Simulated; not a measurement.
Coupled-cluster diagnostics for PtCl₂ (the lowest singlet isomer of a short search).

Geometry of the singlet (PBE-D4/def2-TZVP):

| atom | x (Å) | y (Å) | z (Å) |
| --- | --- | --- | --- |
| Pt1 | 0.2128 | 0.6355 | 0.0973 |
| Cl2 | -0.8122 | 0.1796 | -1.7539 |
| Cl3 | 0.5993 | -0.8152 | 1.6566 |

In the def2 sets Pt takes a core potential; there is no spin–orbit coupling. Correlated methods freeze 10 core orbitals; core or outer-core shells of Pt are correlated, in sets that lack core-valence functions. In CCSD on the charge 1 doublet the largest single amplitude is 0.33, so its Hartree–Fock determinant may place the open shell otherwise than the density functionals do. The geometry of the singlet was relaxed on an unsound state (restricted singlet, unstable towards broken spin symmetry). The structure comes from a short search, and lower isomers may exist.

Geometry of the charge 0 triplet (PBE-D4/def2-TZVP):

```tsv
atom	x (Å)	y (Å)	z (Å)
Pt1	-0.0001	-0.0006	0.0005
Cl2	-0.7237	1.4053	1.4838
Cl3	0.7238	-1.4047	-1.4844
```

Geometry of the charge 0 quintet (PBE-D4/def2-TZVP):

```xyz
3

Pt    0.481   -0.063    0.830
Cl   -0.848    1.662    0.061
Cl    0.367   -1.599   -0.891
```

Task: Estimate the CCSD(T) correlation energy, the shares of MP2 and (T), T1 and the reference's ⟨S²⟩ for: charge 0, singlet, own geometry in def2-TZVPP; charge 0, singlet, own geometry in def2-TZVPD; charge 0, triplet, own geometry in def2-TZVPP; charge 0, quintet, own geometry in def2-TZVPP; charge 1, doublet, vertical in def2-TZVPP; charge -1, doublet, vertical in def2-TZVPD; and the rough time on 4 threads of Arm Neoverse V1 on a shared host.

Result: 
| state | basis | correlation (eV) | MP2 share (%) | (T) share (%) | T1 | ⟨S²⟩ (pure) | wall time | remarks |
| --- | --- | --- | --- | --- | --- | --- | --- | --- |
| charge 0, singlet, own geometry | def2-TZVPP | -27.537 | 96.1 | 4.6 | 0.027 | 0.00 (0.00) | 17 s | restricted SCF unstable |
| charge 0, singlet, own geometry | def2-TZVPD | -22.995 | 95.5 | 4.4 | 0.027 | 0.00 (0.00) | 8.5 s | restricted SCF unstable |
| charge 0, triplet, own geometry | def2-TZVPP | -26.892 | 95.0 | 4.5 | 0.034 | 2.02 (2.00) | 16 s | – |
| charge 0, quintet, own geometry | def2-TZVPP | -26.177 | 94.2 | 4.4 | 0.040 | 6.03 (6.00) | 21 s | – |
| charge 1, doublet, vertical | def2-TZVPP | -26.900 | 92.2 | 5.2 | 0.080 | 1.62 (0.75) | 41 s | large T1 (0.080), spin-contaminated (⟨S²⟩ 1.62) |
| charge -1, doublet, vertical | def2-TZVPD | -23.185 | 96.7 | 4.0 | 0.024 | 0.77 (0.75) | 16 s | – |
Customary marks for T1 are 0.02 (closed shells), 0.045 (open shells) and about 0.05 (3d metals). T1 exceeds 0.02 in 6 of 6 rows and 0.045 in 1; the higher it lies, the less the single-reference result can be trusted.
